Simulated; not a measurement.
Reactions of C2H9BN2, SMILES `CNBCN`.

Computed with an electronic-structure code on PBE0-D4/def2-TZVP structures; ΔE is electronic, products minus reactants. CCSD(T)/CBS is the MP2 limit (def2-TZVPP, def2-QZVPP) plus CCSD(T) − MP2 in def2-TZVPP, frozen cores. This one scheme is used for every species. Double bonds are as drawn, so ΔE can hold a change between cis and trans. DFT in def2-TZVPP. For Br outer-core shells are correlated without core-valence functions, which leaves a few kJ/mol of doubt a bond. Scalar relativity is left out up to krypton. Each species was taken in one conformer, which may not be the lowest.

```csv
reaction,r2SCAN-D4 (kJ/mol)
`CNBCN` + `CB(C)C=S` → `CNBC=S` + `CB(C)CN`,-2
`CNBCN` + `NC/C=C\F` → `NCB/C=C/F` + `CNCN`,117
`CNBCN` + `CO[SiH](Cl)Cl` → `NCBCl` + `CN[SiH](Cl)OC`,74
`CNBCN` + `C=C[SiH2]N` → `CNBN` + `C=C[SiH2]CN`,-34
`CNBCN` + `ClBCl` → `CNBCl` + `NCBCl`,-21
`CNBCN` + `CBCl` → `CBCN` + `CNBCl`,-2
`CNBCN` + `[SH][AlH][Br]` → `NCBBr` + `C[NH][AlH][SH]`,122
```

Give the CCSD(T)/CBS values in the same order. (Estimate.)

The program gave: -4, 125, 76, -29, -19, 0, 122 kJ/mol.

Largest T1 diagnostic: 0.016, for `CNBC=S`.

Wall-clock times of runs on species here: PBE0-D4/def2-TZVP vibrational analysis (13 runs), 13 s to 6.5 min each. They ran on 2 to 4 threads of various AMD EPYC and Arm Neoverse processors (where recorded). Some shared hosts; development build.
